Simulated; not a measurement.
A set of 12 reactions (ligand exchange), with CCSD(T)/CBS values in kJ/mol:

| reaction | ΔE |
| --- | --- |
| `C=[CH][GeH]([Cl])[Cl]` + H₂Se → `[Cl][GeH]([Cl])[SeH]` + `C=C` | -56.4 |
| `F[SiH]([SiH3])[GeH3]` + `CB(O)F` → `CB(F)O[SiH3]` + `F[SiH2][GeH3]` | -85.3 |
| `C[BH][SnH2][Cl]` + `C[SeH]` → `C[Se][SnH2][Cl]` + `BC` | -84.4 |
| `[SiH3][AsH][SiH3]` + `CCN` → `CCN[SiH3]` + `[SiH3][AsH2]` | -6.8 |
| `F[SiH](F)C[SiH3]` + `C[O][Zn][OH]` → `C[O][Zn][O][SiH3]` + `C[SiH](F)F` | -105.6 |
| `B[C](=C)[GaH][CH3]` + `N=C=O` → `[CH3][GaH][N]=C=O` + `BC=C` | -103.5 |
| `OCO[SiH2][SiH3]` + `BNCC=C` → `BN([SiH3])CC=C` + `OCO[SiH3]` | -40.7 |
| `N[Si](F)(F)Br` + HBr → `F[Si](F)(Br)Br` + NH₃ | -14.0 |
| `[SiH3][N]([SiH3])[AlH][SH]` + NH₃ → `[NH2][AlH][N]([SiH3])[SiH3]` + H₂S | 22.9 |
| `[SiH3][SiH](Cl)Br` + `[OH][Sc]([F])[Cl]` → `[F][Sc]([Cl])[O][SiH3]` + `Cl[SiH2]Br` | -107.5 |
| `[SiH3][N]([SiH3])[AlH][SH]` + HCl → `[SiH3][N]([SiH3])[AlH][Cl]` + H₂S | -52.8 |
| `N[Si](F)(F)Br` + H₂S → `N[Si](F)(F)S` + HBr | 30.4 |

Gas-phase electronic energies from the program, PBE0-D4/def2-TZVP geometries. CBS: MP2 limit from def2 TZ/QZ plus the TZ coupled-cluster correction, frozen cores. This one scheme is used for every species. DFT in def2-TZVPP. def2 core potentials past Kr. For As, Br, Ga, Ge, Sc, Se, Sn outer-core shells are correlated without core-valence functions, which leaves a few kJ/mol of doubt a bond. Scalar relativity is left out up to krypton. One conformer a species, not always the lowest.

Q: Give the mean, mean absolute and largest difference (level minus CCSD(T)/CBS, kJ/mol) for: PBE-D4, r2SCAN-D4, ωB97X-V, ωB97M-V, PBE, r2SCAN, HF/def2-TZVPP, SCS-MP2/def2-TZVPP, CCSD/def2-TZVPP, CCSD(T)/def2-TZVPP, MP2/def2-QZVPP, SCS-MP2/def2-QZVPP, MP2/CBS(def2), CCSD/CBS(def2). (Estimate.)

A: The calculation gave: 
| level | mean | mean absolute | largest |
| --- | --- | --- | --- |
| PBE-D4 | 11.3 | 14.2 | 29.2 |
| r2SCAN-D4 | 3.3 | 4.6 | 12.4 |
| ωB97X-V | 0.6 | 3.2 | 6.2 |
| ωB97M-V | 0.0 | 2.2 | -3.2 |
| PBE | 10.5 | 13.3 | 28.9 |
| r2SCAN | 3.1 | 4.6 | 12.0 |
| HF/def2-TZVPP | -14.1 | 17.2 | -53.2 |
| SCS-MP2/def2-TZVPP | -5.0 | 6.0 | -12.3 |
| CCSD/def2-TZVPP | -1.3 | 4.5 | -9.6 |
| CCSD(T)/def2-TZVPP | 0.6 | 2.4 | 8.3 |
| MP2/def2-QZVPP | -3.1 | 3.4 | -11.4 |
| SCS-MP2/def2-QZVPP | -5.6 | 5.9 | -13.0 |
| MP2/CBS(def2) | -2.9 | 3.7 | -10.7 |
| CCSD/CBS(def2) | -1.8 | 2.6 | -7.8 |

The largest T1 diagnostic in the set is 0.018, for `N=C=O` (customary mark 0.02).

CCSD(T)/CBS is a level of theory with its own doubt, and the functionals carry their triple-zeta basis error, so these figures describe this set and don't rank the functionals.

Wall-clock times of runs on species here (2 to 16 atoms): PBE-D4/def2-TZVPP single point (42 runs), 0.2 to 9.5 s each on 2 to 4 threads, plus one NVIDIA H100 GPU for 2 of the runs; wB97X-V/def2-TZVPP single point (42 runs), 0.45 to 18 s each on 2 to 4 threads, plus one NVIDIA H100 GPU for 2 of the runs; MP2/def2-QZVPP single point (32 runs), 5 to 56 s each on 2 to 4 threads, plus one NVIDIA H100 GPU for 2 of the runs; PBE0-D4/def2-TZVP vibrational analysis (40 runs), 1.5 s to 5 min each on 2 to 4 threads, plus one NVIDIA H100 GPU for 3 of the runs. They ran on various AMD EPYC, Arm Neoverse and Intel Xeon processors (where recorded). Some hosts and some GPUs were shared, so the times are rough. The program was a development build.
